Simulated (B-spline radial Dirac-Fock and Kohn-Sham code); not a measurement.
**Subshell photoionisation cross sections of Md⁵⁺ against photon energy**

System: Md⁵⁺, [Rn] 5f10.

Input of the calculation (task.json; shells as n, l, electrons):

```json
{"items": [{
  "Z": 101,
  "q": 5,
  "cfg": [[1, 0, 2], [2, 0, 2], [2, 1, 6], [3, 0, 2], [3, 1, 6], [3, 2, 10], [4, 0, 2], [4, 1, 6], [4, 2, 10], [4, 3, 14], [5, 0, 2], [5, 1, 6], [5, 2, 10], [5, 3, 10], [6, 0, 2], [6, 1, 6]],
  "A": 258,
  "rrms": 5.8921,
  "do": ["binding", "quiet", "photo", "scan"],
  "hv": [34.5, 38.4, 47.7, 68.9, 176.0, 192.0, 241.0, 371.0, 392.0, 425.0, 710.0, 797.0, 1420.0, 3880.0, 4840.0, 5390.0, 15700.0, 18900.0, 31800.0, 33900.0, 52400.0, 80600.0, 125000.0, 156000.0]
}]}
```

Launch: `python xray_run.py task.json out`

These are calculated numbers from a radial atomic solver; the model is Dirac-Hartree-Slater photoionisation with all multipoles and Dirac-Fock thresholds. Values are in kb; a dash marks an energy below the computed threshold.

| hν (eV) | 2p3/2 | 5d3/2 | 5f5/2 | 5f7/2 | 6s |
| --- | --- | --- | --- | --- | --- |
| 176 | – | – | 1020 | 1120 | 55.2 |
| 192 | – | – | 536 | 563 | 47.8 |
| 241 | – | 373 | 59.4 | 60.5 | 33.8 |
| 371 | – | 93.9 | 121 | 177 | 19.4 |
| 392 | – | 91.3 | 135 | 194 | 18.0 |
| 425 | – | 90.6 | 151 | 212 | 16.2 |
| 710 | – | 89.7 | 136 | 179 | 8.22 |
| 797 | – | 84.7 | 119 | 155 | 7.05 |
| 1420 | – | 48.0 | 41.8 | 52.9 | 3.09 |
| 3880 | – | 8.38 | 2.76 | 3.35 | 0.635 |
| 4840 | – | 5.17 | 1.36 | 1.63 | 0.442 |
| 5390 | – | 4.04 | 0.948 | 1.14 | 0.369 |
| 15700 | – | 0.232 | 0.0177 | 0.0202 | 0.0545 |
| 18900 | – | 0.132 | 0.00832 | 0.00942 | 0.0382 |
| 31800 | 6.06 | 0.0250 | 0.000929 | 0.00102 | 0.0136 |
| 33900 | 5.04 | 0.0202 | 0.000705 | 0.000771 | 0.0119 |
| 52400 | 1.40 | 0.00458 | 0.000105 | 0.000111 | 0.00473 |
| 80600 | 0.377 | 0.00101 | 1.57e-05 | 1.61e-05 | 0.00182 |
| 125000 | 0.0970 | 0.000211 | 2.30e-06 | 2.28e-06 | 0.000666 |
| 156000 | 0.0488 | 9.60e-05 | 8.86e-07 | 8.62e-07 | 0.000397 |

At 156000 eV the multipoles beyond E1 give 45.7 % of 2p3/2, 63.9 % of 5d3/2, 81.9 % of 5f5/2, 80.7 % of 5f7/2, 17.6 % of 6s.

Run: 7.8 s of CPU time on 1 thread of Neoverse-V1 (shared host), peak memory 0.44 GiB.
